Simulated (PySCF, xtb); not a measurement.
Al(F)2(Cl)(SH2) (AlClF2H2S), SMILES S.[F][Al]([F])[Cl] (of its parts, which are bonded in the computed structure), neutral, multiplicity 1.

GFN2-xTB (xtb) at its own geometry gives an orbital gap of 5.39 eV and a dipole moment of 3.44 D.

Geometry optimised at PBE0-D3(BJ)/def2-SVP. The structure was generated by enumeration; whether it is a known compound was not checked.

Question: What does PySCF with PBE/def2-TZVP give? (An estimate is asked for; the answer gives what the named calculation found.)

Answer: gap 5.53 eV (levels -7.69 and -2.16 eV), dipole 4.65 D.
